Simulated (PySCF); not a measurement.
Species: C7H6N2.
SMILES: `c1(cncnc1)C#CC`

Computed with PySCF, TDDFT CAM-B3LYP/def2-SVPD, vertical, gas phase, core orbitals frozen in the response. Geometry: GFN2-xTB; no solvent, vibrations or thermal averaging.

Computed singlets with f of 0.002 or more:

```tsv
state	λ (nm)	f
S1	274.8	0.0056
S3	236.1	0.038
S4	232.8	0.403
S7	203.4	0.0033
```

Task: Give A, τ, |μ| and ∫σ dE for each state.

Result: A / s⁻¹ = 0.6670 f (ν̃ / cm⁻¹)² and τ = 1/A in vacuum; |μ| follows from f = (2/3) ΔE |μ|² (atomic units, 1 au = 2.5417 D); ∫σ dE = 109.76 f Mb·eV.

```csv
state,A (s⁻¹),τ,|μ| (D),∫σ dE (Mb·eV)
S1,5.0×10⁶,200 ns,0.57,0.62
S3,4.6×10⁷,22 ns,1.38,4.2
S4,5.0×10⁸,2 ns,4.47,44
S7,5.4×10⁶,190 ns,0.38,0.36
```

These lifetimes count emission to the ground state at the vertical energy alone; relaxation of the geometry and all other decay channels are left out.

Task: How much energy does a mole of photons resonant with S4 carry?

Result: 5.325 eV × 96.485 = 514 kJ/mol (123 kcal/mol).

Task: By what factor does the largest A in the list exceed the smallest?

Result: S4 has 100 times the rate of S1.

Task: What is the integrated cross-section of all computed states together?

Result: Σf = 0.451 over S1 to S8, so 109.76 × Σf ≈ 49.5 Mb·eV.

Time and hardware: the TDDFT CAM-B3LYP/def2-SVPD run behind this (15 atoms in its input) took 80 s of wall time on one thread (processor not recorded).
